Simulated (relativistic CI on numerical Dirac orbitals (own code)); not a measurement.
Radial Dirac CI calculation of Kr XXXV.

Command:

```sh
python run_levels.py task.json out
```

Input:

```
atom Kr  Z=36  charge=34  electrons=2
nucleus A=84  rms_radius_fm=4.1884
hamiltonian dirac-coulomb  breit=on  qed=on  c_scale=0.8
orbitals kli  potential=per-configuration
slater_scale 1
correlation none
mixing on
grid step=0.0125 r_max=3.5
scf mixing=0.7 start=previous max_iterations=150 tolerance=2e-08 node_fill=0.05
configurations
  1s2
  1s 2s
end
```

Output:

```
SCF 1: 1s2
 iter      energy (Ha)   residual   last orbital (Ha)
    1     -1309.116018   5.12e-01   -629.81154
    2     -1309.552916   1.50e-01   -639.27635
    3     -1309.594399   1.37e-03   -643.21962
    4     -1309.594400   3.37e-06   -643.18998
    5     -1309.594400   2.45e-07   -643.18996
    6     -1309.594400   6.43e-11   -643.18996
SCF 2: 1s 2s
 iter      energy (Ha)   residual   last orbital (Ha)
    1      -826.742926   2.97e-01   -159.90916
    2      -826.785881   8.76e-02   -160.18711
    3      -826.794010   5.00e-04   -160.30346
    4      -826.794022   2.39e-06   -160.30447
    5      -826.794022   4.56e-08   -160.30447
    6      -826.794022   2.55e-11   -160.30447
orbital energies (Ha): 1s -643.1900
configuration averages (Ha): Dirac-Coulomb, Breit, QED
  1s2                          -1309.594400    0.977111    0.945721
  1s 2s                         -826.794022    0.048080    0.550888
levels: no., configuration, term, J, E (cm-1), weight
   1 1s2                    1S   0                0.0  1.00
   2 1s 2s                  3S   1        105567612.2  1.00
   3 1s 2s                  1S   0        105982936.1  1.00
lowest total energy -1307.672492 Ha
end: converged
```

Against the reference input this run has: start potential previous, SCF mixing 0.7, speed of light × 0.8. The reference run ends at -1294.716606 Ha with Breit and QED terms. With a changed speed of light or nuclear radius the levels are not those of the real ion, and the QED model is not rescaled.

Run time about 0.026 s of CPU on one thread of Neoverse-V2 (shared host).
